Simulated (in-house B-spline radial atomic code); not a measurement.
# No24+: [Kr] 4d10 4f14 5s2 (5p1/2)2 (5p3/2)3 5d10 6s1 (with a hole in an inner shell)

Level of theory: Dirac-Hartree-Fock, average of the jj configuration, Fermi nucleus of rms radius 5.89892 fm; calculated with an all-electron radial atomic-structure program (B-spline basis).

Effective charges: Z_r = [3n² - l(l+1)]/(2<r>) from the radius, Z_e = n√(-2ε) from the energy, and Slater's rules. Values are occupation-weighted means over j. An effective charge above Z reflects the relativistic contraction of the inner shells.

```
shell  electrons   ε (eV)  <r> (bohr)     Z_r     Z_e  Slater
   1s          2  -151010     0.01162  129.09  105.35  101.70
   2s          2   -30085     0.04783  125.45   94.05   97.85
   2p          6   -24792     0.04588  108.98   85.37   97.85
   3s          2  -8386.7      0.1252  107.82   74.48   90.75
   3p          6  -6909.7      0.1307   95.63   67.61   90.75
   3d         10  -5537.6      0.1216   86.32   60.52   80.85
   4s          2  -2747.3      0.2692   89.15   56.84   74.25
   4p          6    -2251      0.2913   78.96   51.45   74.25
   4d         10  -1736.2      0.3029   69.34   45.19   62.85
   4f         14  -1265.1      0.2916   61.74   38.57   51.45
   5s          2  -1086.3      0.5349   70.10   44.68   44.70
   5p          5  -922.62      0.5849   62.41   41.17   44.70
   5d         10  -716.91      0.6527   52.86   36.29   31.85
   6s          1  -549.05      0.9536   56.63   38.12   27.55
```

The least bound orbital is 6s1/2 at -549 eV, and it is also the most diffuse (<r> = 0.9536 bohr). The part-filled 5p shell lies below the filled 5d shell in orbital energy.

For the 1s electron the small component carries 16.3 % of the norm, the zero-frequency Breit interaction raises the level by 738.9 eV, self-energy by 541.3 eV, and vacuum polarisation lowers it by 159.3 eV.

Timing: the calculation behind this took 1.1 s (wall time) on one thread (processor not recorded).
